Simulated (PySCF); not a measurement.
Highest harmonic wavenumber (cm⁻¹) of eight silicon and germanium compounds: PBE-D3(BJ) beside PBE0-D3(BJ), computed with PySCF for isolated molecules in the bases named; differences from unrounded values. The eight are the first of their class met in an unordered collection, after screening for sound electronic states; none was chosen by its value. Each level has its own optimised geometry.

```tsv
molecule	basis	PBE0-D3(BJ)
C3H6OSi, SMILES C1=C[SiH2]CO1	def2-SVP	3263
CH7FOSi2, SMILES OC[SiH2][SiH2]F	def2-SVP	3876
chloro(silylmethyl)silane (CH7ClSi2), SMILES [SiH3]C[SiH2]Cl	def2-SVP	3137
CH8FNSi2, SMILES C[Si@@H](F)N[SiH3]	def2-SVP	3609
C3H8ClNSi, SMILES C/N=C/[Si@@H](C)Cl	def2-SVP	3184
Si(H)2(Br)(OMe) (CH5BrOSi), SMILES CO[SiH2]Br	def2-SVP	3155
C₂H₃ClF₂Si, SMILES F/C=C(/F)[SiH2]Cl	def2-SVP	3224
Si(H)(F)(OH)(OMe) (CH₅FO₂Si), SMILES CO[SiH](O)F	def2-SVP	3933
```

Task: Estimate the PBE-D3(BJ) values and say how PBE-D3(BJ) differs from PBE0-D3(BJ) over the set. (An estimate is asked for; the answer gives what the named calculation found.)

Result: 
```csv
molecule,PBE-D3(BJ),difference
"C3H6OSi, SMILES C1=C[SiH2]CO1",3174,-89
"CH7FOSi2, SMILES OC[SiH2][SiH2]F",3694,-182
"chloro(silylmethyl)silane (CH7ClSi2), SMILES [SiH3]C[SiH2]Cl",3051,-86
"CH8FNSi2, SMILES C[Si@@H](F)N[SiH3]",3494,-115
"C3H8ClNSi, SMILES C/N=C/[Si@@H](C)Cl",3098,-86
"Si(H)2(Br)(OMe) (CH5BrOSi), SMILES CO[SiH2]Br",3056,-99
"C₂H₃ClF₂Si, SMILES F/C=C(/F)[SiH2]Cl",3118,-106
"Si(H)(F)(OH)(OMe) (CH₅FO₂Si), SMILES CO[SiH](O)F",3763,-169
```
PBE-D3(BJ) lies below PBE0-D3(BJ) in 8 and above it in 0 of the eight; the mean signed difference is -116 and the largest -182 cm⁻¹.
